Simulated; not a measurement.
Born–Oppenheimer molecular dynamics of C$_{2}$H$_{6}$FNOSi (12 atoms, charge 0, multiplicity 1). It starts from a relaxed structure.

The calculation used UKS PBE/STO-3G.

| Item | Value |
| --- | --- |
| ensemble | NVT, Langevin thermostat |
| time step | 0.5 fs |
| steps asked | 71 |
| set temperature | 300 K |
| friction | 0.001 /fs |
| seed | 424643 |

Frames 0.5 fs apart, positions in Å.

Velocities at 15.0 fs (Å/ps):

```
C -3.40 -0.93 1.53
C 1.88 -1.20 3.04
N 5.95 -0.50 -5.25
O -5.66 3.13 2.65
Si -1.47 -0.42 1.46
F 1.70 0.31 -2.68
H -7.44 1.80 3.83
H -2.93 -1.51 -6.65
H -1.07 -0.72 -0.31
H 0.49 4.18 -4.33
H 5.87 -10.80 -13.40
H 16.22 -13.30 -40.14
```

```xyz
12
Properties=species:S:1:pos:R:3 time_fs=15.0 energy_less_start_eV=0.190 T=164
C -0.898 -0.594 -0.491
C -0.069 0.014 0.646
N 0.727 -0.890 1.413
O 0.019 1.343 0.800
Si 0.899 2.014 -0.844
F -0.317 1.585 -1.955
H -1.971 -0.569 -0.212
H -0.498 -1.596 -0.767
H -0.806 0.149 -1.409
H 0.282 -1.849 1.445
H 1.006 -0.476 2.326
H 1.623 0.673 -0.901
12
Properties=species:S:1:pos:R:3 time_fs=15.5 energy_less_start_eV=0.193 T=163
C -0.900 -0.594 -0.491
C -0.068 0.014 0.648
N 0.730 -0.891 1.410
O 0.016 1.344 0.802
Si 0.898 2.013 -0.843
F -0.316 1.585 -1.957
H -1.975 -0.568 -0.210
H -0.500 -1.597 -0.770
H -0.806 0.149 -1.409
H 0.282 -1.847 1.444
H 1.009 -0.481 2.321
H 1.632 0.666 -0.921
12
Properties=species:S:1:pos:R:3 time_fs=16.0 energy_less_start_eV=0.192 T=162
C -0.901 -0.594 -0.490
C -0.067 0.013 0.649
N 0.733 -0.891 1.407
O 0.013 1.346 0.803
Si 0.897 2.013 -0.842
F -0.315 1.585 -1.958
H -1.978 -0.570 -0.209
H -0.503 -1.598 -0.773
H -0.806 0.148 -1.406
H 0.283 -1.845 1.443
H 1.013 -0.487 2.317
H 1.639 0.660 -0.942
12
Properties=species:S:1:pos:R:3 time_fs=16.5 energy_less_start_eV=0.186 T=164
C -0.903 -0.595 -0.490
C -0.066 0.013 0.650
N 0.736 -0.892 1.404
O 0.010 1.347 0.804
Si 0.897 2.013 -0.842
F -0.314 1.585 -1.959
H -1.981 -0.572 -0.208
H -0.508 -1.599 -0.775
H -0.805 0.147 -1.401
H 0.285 -1.842 1.444
H 1.018 -0.493 2.317
H 1.647 0.656 -0.963
12
Properties=species:S:1:pos:R:3 time_fs=17.0 energy_less_start_eV=0.176 T=172
C -0.904 -0.595 -0.490
C -0.065 0.014 0.651
N 0.739 -0.892 1.401
O 0.007 1.348 0.805
Si 0.896 2.013 -0.841
F -0.314 1.585 -1.960
H -1.983 -0.576 -0.208
H -0.514 -1.599 -0.776
H -0.803 0.145 -1.394
H 0.287 -1.840 1.445
H 1.025 -0.498 2.318
H 1.653 0.653 -0.985
12
Properties=species:S:1:pos:R:3 time_fs=17.5 energy_less_start_eV=0.165 T=184
C -0.906 -0.594 -0.490
C -0.064 0.015 0.651
N 0.741 -0.892 1.398
O 0.004 1.349 0.807
Si 0.896 2.012 -0.840
F -0.313 1.585 -1.962
H -1.985 -0.581 -0.208
H -0.520 -1.598 -0.777
H -0.801 0.144 -1.385
H 0.290 -1.838 1.448
H 1.032 -0.504 2.321
H 1.658 0.652 -1.007
12
Properties=species:S:1:pos:R:3 time_fs=18.0 energy_less_start_eV=0.155 T=194
C -0.907 -0.594 -0.491
C -0.063 0.015 0.651
N 0.744 -0.893 1.394
O 0.002 1.350 0.808
Si 0.895 2.012 -0.839
F -0.312 1.585 -1.963
H -1.986 -0.587 -0.208
H -0.528 -1.597 -0.778
H -0.799 0.142 -1.375
H 0.292 -1.837 1.451
H 1.040 -0.510 2.326
H 1.662 0.654 -1.029
12
Properties=species:S:1:pos:R:3 time_fs=18.5 energy_less_start_eV=0.150 T=197
C -0.909 -0.594 -0.491
C -0.062 0.017 0.651
N 0.746 -0.893 1.391
O -0.001 1.351 0.810
Si 0.895 2.011 -0.838
F -0.311 1.585 -1.964
H -1.986 -0.594 -0.208
H -0.537 -1.597 -0.778
H -0.797 0.141 -1.364
H 0.295 -1.836 1.455
H 1.048 -0.516 2.332
H 1.666 0.657 -1.051
12
Properties=species:S:1:pos:R:3 time_fs=19.0 energy_less_start_eV=0.151 T=200
C -0.910 -0.594 -0.492
C -0.062 0.018 0.651
N 0.749 -0.893 1.387
O -0.004 1.352 0.811
Si 0.895 2.010 -0.838
F -0.311 1.584 -1.965
H -1.986 -0.601 -0.208
H -0.547 -1.596 -0.778
H -0.794 0.141 -1.353
H 0.298 -1.837 1.460
H 1.057 -0.522 2.338
H 1.669 0.662 -1.072
12
Properties=species:S:1:pos:R:3 time_fs=19.5 energy_less_start_eV=0.157 T=196
C -0.912 -0.594 -0.492
C -0.061 0.019 0.650
N 0.751 -0.894 1.384
O -0.007 1.352 0.812
Si 0.894 2.010 -0.837
F -0.310 1.584 -1.966
H -1.986 -0.609 -0.209
H -0.558 -1.596 -0.778
H -0.791 0.141 -1.343
H 0.302 -1.838 1.466
H 1.065 -0.529 2.342
H 1.670 0.669 -1.093
12
Properties=species:S:1:pos:R:3 time_fs=20.0 energy_less_start_eV=0.166 T=191
C -0.913 -0.593 -0.493
C -0.060 0.021 0.650
N 0.754 -0.894 1.381
O -0.009 1.353 0.814
Si 0.894 2.009 -0.836
F -0.309 1.583 -1.966
H -1.985 -0.617 -0.209
H -0.568 -1.596 -0.779
H -0.788 0.143 -1.334
H 0.305 -1.841 1.472
H 1.073 -0.536 2.346
H 1.671 0.677 -1.114
12
Properties=species:S:1:pos:R:3 time_fs=20.5 energy_less_start_eV=0.177 T=185
C -0.915 -0.593 -0.493
C -0.060 0.023 0.649
N 0.757 -0.894 1.378
O -0.012 1.353 0.815
Si 0.894 2.008 -0.836
F -0.308 1.583 -1.967
H -1.985 -0.625 -0.210
H -0.579 -1.597 -0.779
H -0.785 0.146 -1.326
H 0.309 -1.844 1.478
H 1.081 -0.544 2.347
H 1.671 0.688 -1.133
```

Of the whole run (36 fs, mean temperature of the second half 138 K): The mean temperature of the second half is 54 % below the set value. A run of 0.035 ps of so small a system gives no equilibrium averages. Limits of this set-up: minimal basis.

Time of the run: 5.5 min on 1 CPU thread of a shared host.
